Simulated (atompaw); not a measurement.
PBE PAW (atompaw) dataset for Mg (Z = 12), scalar-relativistic all-electron reference.

magnesium (Mg), PAW, made with atompaw 4.2.0.5 (PBE, scalar-relativistic). Core [Ne], reference 3s2 3p0. Waves: 3s (bound): rc 1.75 bohr; 3s channel at 2.4 Ry: rc 1.75 bohr; 3p (bound, empty): rc 3.00 bohr; 3p channel at 0.7 Ry: rc 3.00 bohr; 3d channel at 0.45 Ry: rc 3.00 bohr. Local part: ultrasoft scheme with l = 3 at 0 Ry, radius 2.15 bohr. Core correction: smooth core density matched at 2.45 bohr. Augmentation charge: besselshape compensation charge, radius 2.35 bohr; PAW radius 3.00 bohr; waves and projectors: custom rrkj gramschmidtortho.

All-electron outer shells of the reference configuration (PBE, scalar-relativistic, ld1.x):

```tsv
shell	level (eV)	outermost node (bohr)	outermost maximum (bohr)
2s	-79.85	0.18	0.54
2p	-46.61	–	0.48
3s	-4.70	0.90	2.56
3p	-1.33	0.96	3.46
```

Question: Does the generator finish with these settings?

Answer: No. atompaw 4.2.0.5 stopped with "atompaw: The overlap operator has at least one negative eigenvalue!": the overlap operator built from these waves and projectors is not positive definite.

Run time: the atompaw run behind this lasted 2.5 s of wall time on one thread (processor not recorded).
